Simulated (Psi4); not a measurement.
# MP2, SCS-MP2 and SOS-MP2 from spin components

System: C$_{3}$H$_{7}$O (SMILES C[C-](C)O), charge -1, singlet, at a GFN2-xTB geometry (a gas-phase anion, which may not be bound at this level). Level: MP2/def2-SVP (Psi4). Sums are taken with unrounded values, so a last digit can differ.

The Psi4 input:
```
memory 2 GB

molecule mol {
-1 1
  O     0.072437    1.403210   -0.197336
  C    -0.003743    0.039027    0.514568
  H     0.678774    1.903421    0.355744
  C    -1.295482   -0.576668   -0.043471
  C     1.168255   -0.779392   -0.074952
  H    -1.321613   -0.690325   -1.147815
  H     1.156039   -0.896331   -1.179742
  H    -2.156850    0.037738    0.236541
  H     2.129441   -0.318226    0.186784
  H    -1.440571   -1.573077    0.391220
  H     1.161096   -1.786682    0.359086
}

set basis def2-svp
set reference rhf

energy('mp2')
print_variables()
```

It gave an SCF energy of -192.272090 Eh, a same-spin correlation energy of -0.153276 Eh and an opposite-spin one of -0.488015 Eh.

### Question
Work out the MP2, SCS-MP2 (6/5 and 1/3) and SOS-MP2 (1.3 and 0) correlation and total energies.

### Answer
MP2: -0.488015 + (-0.153276) = -0.641290 Eh, total -192.913381 Eh, as the program printed. SCS-MP2: 1.2 × (-0.488015) + (-0.153276)/3 = -0.636710 Eh, total -192.908800 Eh. SOS-MP2: 1.3 × (-0.488015) = -0.634419 Eh, total -192.906510 Eh. Opposite spins carry 76 % of the MP2 correlation; same-spin pairs are already kept apart by exchange.
